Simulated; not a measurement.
Consider the ligand exchange at a B–C bond: `OCB(O)O` + NH₃ → `NB(O)O` + CH₃OH.

Calculated with an electronic-structure code (gas phase, PBE0-D4/def2-TZVP geometries, no zero-point term in ΔE). CCSD(T)/CBS adds triple-zeta CCSD(T) − MP2 to the extrapolated MP2 energy (def2 sets, frozen cores). This one scheme is used for every species. Functionals use def2-TZVPP. Each species was taken in one conformer, which may not be the lowest.

| species | PBE0-D4 energy (Eh) |
| --- | --- |
| `OCB(O)O` | -291.55692 |
| NH₃ | -56.51608 |
| `NB(O)O` | -232.45961 |
| CH₃OH | -115.64111 |

**Question.** Work out ΔE.

**Answer.** ΔE = (-232.45961) + (-115.64111) − (-291.55692) − (-56.51608) = -0.02772 Eh = -72.8 kJ/mol. CCSD(T)/CBS gives -72.3 kJ/mol.

Largest T1 diagnostic among the species: 0.012.

From PBE to PBE0 (25 % exact exchange), in def2-TZVPP and without D4, ΔE moves by −3.9 kJ/mol. In def2-TZVPP, CCSD(T) changes the Hartree–Fock value by +17.1 kJ/mol (the triples alone add +2.4 kJ/mol) and MP2 changes it by +15.2 kJ/mol.

Wall-clock times of runs on species here: PBE0-D4/def2-TZVP vibrational analysis (3 runs), 7.5 s to 2.7 min each. They ran on 2 threads of AMD EPYC 7R13 (where recorded). Some shared hosts; development build.
